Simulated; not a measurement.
Reactions of C4H9B, SMILES `C=C(C)BC`.

Program: an electronic-structure code. Geometries: PBE0-D4/def2-TZVP. ΔE: electronic, gas phase. CCSD(T)/CBS adds triple-zeta CCSD(T) − MP2 to the extrapolated MP2 energy (def2 sets, frozen cores). This one scheme is used for every species. DFT in def2-TZVPP. B3LYP here is the variant with VWN-RPA as its local correlation; programs differ in this. Elements past krypton have def2 core potentials. For In outer-core shells are correlated without core-valence functions, which leaves a few kJ/mol of doubt a bond. One conformer a species, not always the lowest.

| reaction | B2PLYP (kcal/mol) | HF/CBS(def2) (kcal/mol) | B3LYP-D4 (kcal/mol) |
| --- | --- | --- | --- |
| `C=C(C)BC` + `CCO` → `CBO` + `C=C(C)CC` | -42.9 | -41.6 | -42.2 |
| `C=C(C)BC` → `B/C(C)=C/C` | 9.5 | 9.7 | 9.3 |
| `C=C(C)BC` + `OCC=S` → `CBC=S` + `C=C(C)CO` | 4.6 | 6.9 | 5.1 |
| `C=C(C)BC` + `CCCCC` → `C=C(C)C(CC)CC` + `BC` | 13.2 | 14.6 | 11.9 |
| `C=C(C)BC` + H₂S → `CBS` + `C=CC` | -18.6 | -17.7 | -17.8 |
| `C=C(C)BC` + `[NH2][In]([NH2])[OH]` → `C[O][In]([NH2])[NH2]` + `BC(=C)C` | 26.3 | 23.2 | 25.8 |
| `C=C(C)BC` + H₂ → `BC(=C)C` + CH₄ | -5.5 | -9.9 | -4.5 |

(1) Give the CCSD(T)/CBS values in the same order. (Estimate.)

Largest T1 diagnostic: 0.019, for `CBC=S`.

## Answers

(1) The calculation gave: -43.2, 9.7, 4.2, 10.7, -17.7, 27.4, -3.9 kcal/mol.

Wall times of runs on species here: CCSD(T)/def2-TZVPP single point (19 runs), 0.1 s to 15 min each. They ran on 2 to 4 threads of various AMD EPYC and Arm Neoverse processors (where recorded), plus one NVIDIA H100 GPU for 2 of the runs. Some shared hosts and GPUs; development build.
